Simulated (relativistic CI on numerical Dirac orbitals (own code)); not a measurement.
**Slater and spin-orbit integrals, Th80+**

Computed by Dirac-Coulomb-Breit CI, KLI orbitals optimised for each configuration, model QED (radiative potential, 1s self-energy scaled to tabulated hydrogen-like ionisation energies), unscaled Slater integrals (own radial code, finite nucleus).

Slater integrals F^k, G^k are unscaled and averaged over j, outside the closed core 1s2; ζ comes from projecting the Hamiltonian with its Breit term on Σ l·s of the shell.

- 2s²2p⁵3s: ζ(2p) = 1.8848e+07, G^1(2p,3s) = 195600 cm⁻¹; <r>(2p) = 0.05285, <r^2>(2p) = 0.003446, <r>(3s) = 0.1392, <r^2>(3s) = 0.02228 (bohr units).
- 2s²2p⁵3p: ζ(2p) = 1.8847e+07, F^2(2p,3p) = 503140, G^0(2p,3p) = 209930, G^2(2p,3p) = 222270, ζ(3p) = 5.2899e+06 cm⁻¹; <r>(2p) = 0.05286, <r^2>(2p) = 0.003448, <r>(3p) = 0.1386, <r^2>(3p) = 0.0224 (bohr units).
- 2s²2p⁵3d: ζ(2p) = 1.8862e+07, F^2(2p,3d) = 629820, G^1(2p,3d) = 586290, G^3(2p,3d) = 338450, ζ(3d) = 700730 cm⁻¹; <r>(2p) = 0.05286, <r^2>(2p) = 0.003448, <r>(3d) = 0.1236, <r^2>(3d) = 0.01759 (bohr units).

Averages of the first 10 configurations, taken without configuration mixing, which lowers the lowest level and can move excited configurations by several eV; other configurations of the list can lie among them:

| Configuration | Parity | States | Average energy above the lowest level (eV) |
| --- | --- | --- | --- |
| 2s²2p⁶ | even | 1 | 1.3 |
| 2s²2p⁵3s | odd | 12 | 13492.7 |
| 2s²2p⁵3p | even | 36 | 14354.6 |
| 2s²2p⁵3d | odd | 60 | 15024.9 |
| 2s2p⁶3s | even | 4 | 16507.2 |
| 2s2p⁶3p | odd | 12 | 17360.6 |
| 2s2p⁶3d | even | 20 | 18031.2 |
| 2s²2p⁵4s | odd | 12 | 18872.2 |
| 2s²2p⁵4p | even | 36 | 19225.6 |
| 2s²2p⁵4d | odd | 60 | 19496.9 |

Cost: the calculation behind this took 0.65 s of wall time on one thread (processor not recorded).
